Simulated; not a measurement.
The gradient vanishes at this geometry of ReH4.

```xyz
5

Re     0.0000     0.0000     0.0000
H      0.0304    -0.0373     1.6400
H      1.5465     0.0332    -0.5471
H     -0.7768     1.3328    -0.5586
H     -0.8002    -1.3289    -0.5344
```
Charge 0, spin multiplicity 2.

Task: Minimum or saddle, according to PBE0/def2-TZVP with def2 ECPs, unrestricted?

Result: Minimum. Modes (cm⁻¹): 614, 615, 654, 692, 804, 2133, 2134, 2134, 2169. No other multiplicity that converged ends lower. At this point <S²> = 0.76. Spin–orbit coupling is left out, which matters for heavy atoms.
